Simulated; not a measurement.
Reactions of `[NH2][Hf]([NH2])([NH2])[F]`.

Isolated molecules relaxed with PBE0-D4/def2-TZVP; ΔE leaves out vibrations. CCSD(T)/CBS is the MP2 limit (def2-TZVPP, def2-QZVPP) plus CCSD(T) − MP2 in def2-TZVPP, frozen cores. DFT in def2-TZVPP. B3LYP here is the variant with VWN-RPA as its local correlation; programs differ in this. Elements past krypton have def2 core potentials. For Ge, Hf, In, Sn, Ti outer-core shells are correlated without core-valence functions, which leaves a few kJ/mol of doubt a bond. Scalar relativity is left out up to krypton. One conformer a species, not always the lowest.

```csv
reaction,B3LYP-D4 (kcal/mol),ωB97M-V (kcal/mol),CCSD(T)/CBS(def2) (kcal/mol)
`[NH2][Hf]([NH2])([NH2])[F]` + `[OH][SnH3]` → `[NH2][Hf]([NH2])([OH])[F]` + `[NH2][SnH3]`,-10.0,-10.5,-9.9
`[NH2][Hf]([NH2])([NH2])[F]` + `C[N](C)[In]([CH3])[O][SiH3]` → `C[N](C)[Hf]([NH2])([NH2])[F]` + `[CH3][In]([NH2])[O][SiH3]`,-1.3,-1.5,-1.2
`[NH2][Hf]([NH2])([NH2])[F]` + `[OH][Ti]([F])([F])[F]` → `[NH2][Hf]([NH2])([F])[F]` + `[NH2][Ti]([OH])([F])[F]`,-5.4,-4.8,-5.6
`[NH2][Hf]([NH2])([NH2])[F]` + `FB1N=CS1` → `[NH2][Hf]([NH2])([F])[F]` + `NB1N=CS1`,-27.7,-26.8,-25.6
`[NH2][Hf]([NH2])([NH2])[F]` + `Cl[SiH](Cl)[GeH3]` → `[NH2][Hf]([NH2])([F])[Cl]` + `N[SiH](Cl)[GeH3]`,-17.2,-17.1,-16.5
`[NH2][Hf]([NH2])([NH2])[F]` + `C[N](C)[Sn]([F])([F])[F]` → `C[N](C)[Hf]([NH2])([NH2])[F]` + `[NH2][Sn]([F])([F])[F]`,-0.8,-1.0,-0.5
```

Largest T1 diagnostic: 0.024, for `[NH2][Ti]([OH])([F])[F]`.

Wall times of runs on species here (6 to 19 atoms): PBE0-D4/def2-TZVPP single point (17 runs), 0.8 to 10 s each on 2 to 4 threads, plus one NVIDIA H100 GPU for 4 of the runs; CCSD(T)/def2-QZVPP single point, 1.9 min on 4 threads. They ran on various AMD EPYC, Arm Neoverse and Intel Xeon processors (where recorded). Some hosts and some GPUs were shared, so the times are rough. The program was a development build.
